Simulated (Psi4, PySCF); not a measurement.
Interaction energy of C4H12O3Si ··· H3N (SMILES CO[Si](C)(OC)OC and N). Monomers: optimised at B3LYP-D3(BJ) (def2-SVP and def2-TZVP), held rigid. Orientation: lowest of the rigid-body minima from ten starts at GFN2-xTB. Only R, the distance of the centres of mass, is varied, so the lowest point isn't the relaxed dimer.

RKS-B3LYP/6-31G* = restricted B3LYP/6-31G*, spherical d, no counterpoise correction run with PySCF; SCS-MP2/aug-cc-pVDZ = DF-SCS-MP2/aug-cc-pVDZ, frozen core, counterpoise-corrected (Psi4); RHF/LANL2DZ = restricted Hartree-Fock/LANL2DZ, with its core potentials past Ne, no counterpoise correction (PySCF 2.14.0); wB97X-D/def2-TZVP, counterpoise-corrected (Psi4).

Interaction energies in kcal/mol:

| R / Å | RKS-B3LYP/6-31G* | SCS-MP2/aug-cc-pVDZ | RHF/LANL2DZ |
|---|---|---|---|
| 3.16 | -0.89 | 1.99 | 0.58 |
| 3.32 | -2.55 | -0.09 | -1.46 |
| 3.53 | -3.36 | -1.36 | -2.58 |
| 3.69 | -3.42 | -1.71 | -2.81 |
| 3.95 | -3.07 | -1.73 | -2.70 |
| 4.20 | -2.53 | -1.52 | -2.39 |
| 4.53 | -1.78 | -1.18 | -1.94 |
| 5.05 | -0.94 | -0.76 | -1.34 |
| 5.74 | -0.47 | -0.44 | -0.83 |
| 6.74 | -0.26 | -0.23 | -0.49 |
| 8.07 | -0.15 | -0.12 | -0.28 |

Q: Predict the corresponding wB97X-D/def2-TZVP column.

A: 3.16: -0.73; 3.32: -2.39; 3.53: -3.14; 3.69: -3.15; 3.95: -2.74; 4.20: -2.24; 4.53: -1.66; 5.05: -1.05; 5.74: -0.60; 6.74: -0.31; 8.07: -0.15 (kcal/mol).
